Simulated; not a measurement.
Program: an electronic-structure code. Geometries: PBE0-D4/def2-TZVP. ΔE: electronic, gas phase. CCSD(T)/CBS is the MP2 limit (def2-TZVPP, def2-QZVPP) plus CCSD(T) − MP2 in def2-TZVPP, frozen cores. Functionals use def2-TZVPP. def2 core potentials past Kr. For Sb outer-core shells are correlated without core-valence functions, which leaves a few kJ/mol of doubt a bond. Each species was taken in one conformer, which may not be the lowest.

Reaction (redistribution): `[SiH3][CH2][SbH2]` + `NCOC[SiH3]` → `NC[O][SbH2]` + `[SiH3]CC[SiH3]`

```tsv
level	ΔE (eV)
r2SCAN	-0.67
MP2/def2-TZVPP	-0.63
HF/CBS(def2)	-0.61
CCSD/CBS(def2)	-0.64
```

(1) What does CCSD(T)/CBS give? (Best estimate.)

Largest T1 diagnostic among the species: 0.014.

Answers

(1) Computed: -0.65 eV. The listed levels differ from it by -0.02, 0.02, 0.04, 0.01 eV.

From PBE to PBE0 (25 % exact exchange), in def2-TZVPP and without D4, ΔE moves by +0.03 eV.

CCSD(T)/CBS has its own doubt, a few kJ/mol and more with outer-core shells, so smaller differences from it don't rank the levels.

Wall-clock times of runs on species here (10 to 14 atoms): PBE0-D4/def2-TZVPP single point (4 runs), 2.8 to 4.5 s each; CCSD(T)/def2-TZVPP single point (4 runs), 2 to 5.1 min each. They ran on 2 to 4 threads of various AMD EPYC and Arm Neoverse processors. The hosts were shared, so the times are rough. The program was a development build.
